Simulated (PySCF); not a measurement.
C3H10O2Si (SMILES CC(C)O[SiH2]O), singlet, at a GFN2-xTB geometry.

Here is a job for PySCF.
```python
from pyscf import gto, scf, mcscf
import numpy

mol = gto.Mole()
mol.atom = '''
    Si    1.069266    0.749053   -0.731821
    O     2.509253    0.791542    0.005468
    O     0.163938   -0.228061    0.192457
    C    -1.156235   -0.661370    0.007162
    C    -2.140414    0.470162    0.287550
    C    -1.396299   -1.848106    0.937064
    H     0.612428    2.134016   -0.752634
    H     1.181531    0.190383   -2.082200
    H     2.768489    0.071706    0.575086
    H    -1.277759   -0.987779   -1.036597
    H    -3.161583    0.114901    0.180015
    H    -1.995130    0.838875    1.299915
    H    -1.972993    1.288221   -0.407838
    H    -0.673630   -2.633511    0.730864
    H    -1.280447   -1.533339    1.971253
    H    -2.398468   -2.242175    0.793574
'''
mol.basis = 'sto-3g'
mol.charge = 0
mol.spin = 0
mol.verbose = 4
mol.build()

mf = scf.RHF(mol)
mf.kernel()
mc = mcscf.CASSCF(mf, 5, 4)
mc.fix_spin_(ss=0.0)
mc.kernel()
occ = numpy.linalg.eigvalsh(mc.fcisolver.make_rdm1(mc.ci, mc.ncas, mc.nelecas))[::-1]
ss = mc.fcisolver.spin_square(mc.ci, mc.ncas, mc.nelecas)[0]
print('natural occupations', occ.round(4), ' <S^2>', round(ss, 4))
```

What does this run give for the SCF-reference Mulliken (on the basis functions themselves) charges in atom order, natural occupations of the active orbitals, SCF-reference dipole moment, number of basis functions, SCF-reference HOMO energy, total energy?


```
Item                                                                                                                                                                                                                                     Value
--------------------------------------------------------------------------------  ------------------------------------------------------------------------------------------------------------------------------------------------------------
SCF-reference Mulliken (on the basis functions themselves) charges in atom order  Si1 1.07, O2 -0.53, O3 -0.49, C4 0.11, C5 -0.19, C6 -0.18, H7 -0.18, H8 -0.19, H9 0.18, H10 0.03, H11 0.06, H12 0.06, H13 0.05, H14 0.06, H15 0.06, H16 0.06
natural occupations of the active orbitals                                                                                                                                                                        1.99, 1.98, 0.02, 0.01, 0.00
SCF-reference dipole moment                                                                                                                                                                                                             1.57 D
number of basis functions                                                                                                                                                                                                                   44
SCF-reference HOMO energy                                                                                                                                                                                                             -8.54 eV
total energy                                                                                                                                                                                                                      -551.3946 Eh
```
